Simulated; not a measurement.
Reactions of `[SiH3]C(Br)C=S`.

Computed with an electronic-structure code on PBE0-D4/def2-TZVP structures; ΔE is electronic, products minus reactants. CCSD(T)/CBS adds triple-zeta CCSD(T) − MP2 to the extrapolated MP2 energy (def2 sets, frozen cores). This one scheme is used for every species, atoms too. For atomizations the MP2-based limit and the directly extrapolated one differ by several kJ/mol either way, and by 10 to 25 for some Ge, Se and Sn compounds, so smaller differences from it don't rank the levels. Open shells (•) are unrestricted, without spin–orbit coupling. Spin–orbit coupling would lower the free atoms: a little for C, S, Si; clearly for Br. Bonds to Br are less sure, by a few kJ/mol each and by 10 to 20 or more in all where they break to atoms, as the def2 sets lack core-valence functions. Scalar relativity is left out up to krypton. One conformer a species, not always the lowest.

```json
{"reaction": "`[SiH3]C(Br)C=S` + H–F → `FC([SiH3])Br` + `C=S`", "HF/CBS(def2) (kcal/mol)": "15.7"}
{"reaction": "`[SiH3]C(Br)C=S` → Br• + 2 C• + 5 H• + S• + Si•", "HF/CBS(def2) (kcal/mol)": "573.1"}
{"reaction": "`[SiH3]C(Br)C=S` + HBr → `[SiH3]C(Br)Br` + `C=S`", "HF/CBS(def2) (kcal/mol)": "13.1"}
{"reaction": "`[SiH3]C(Br)C=S` + H₂ → `[SiH3]CC=S` + HBr", "HF/CBS(def2) (kcal/mol)": "-25.8"}
```

(1) Give the CCSD(T)/CBS values in the same order. (Estimate.)

Largest T1 diagnostic: 0.016, for `C=S`.

Results:

(1) The program gave: 23.3, 803.8, 13.1, -18.1 kcal/mol.

Wall-clock times of runs on species here (2 to 10 atoms): PBE0-D4/def2-TZVP vibrational analysis (6 runs), 0.15 s to 3.3 min each; PBE0-D4/def2-TZVP relaxation (8 runs), 0.15 to 56 s each. They ran on 2 to 4 threads of various AMD EPYC and Arm Neoverse processors (where recorded). Some hosts were shared with other jobs. The program was a development build.
